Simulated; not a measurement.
Question: Spin polarisation of the 7s1 shell in Ac2+. Start: [Rn] 7s(up 0.5, down 0.5); electrons of 7s are moved from spin down to spin up, other shells keep equal spins. All-electron calculation, scalar-relativistic Kohn-Sham, PBEsol, spin-polarised, spherical densities, finite nucleus; Fermi nuclear charge, rms radius of each element as measured or else 0.836 A^(1/3) + 0.57 fm. Program: a radial shooting solver on a logarithmic mesh with Libxc functionals. Estimate the energy gained and the exchange splitting at a moment of 1 Bohr magnetons.

Answer: At moment 1 the spin-polarisation energy is -0.221 eV and the 7s exchange splitting 0.934 eV, that is 0.934 eV per Bohr magneton; E = -I m^2/4 would give I = 0.885 eV.

Two timed runs behind this took 0.34 s of wall time each, on one thread (processor not recorded).
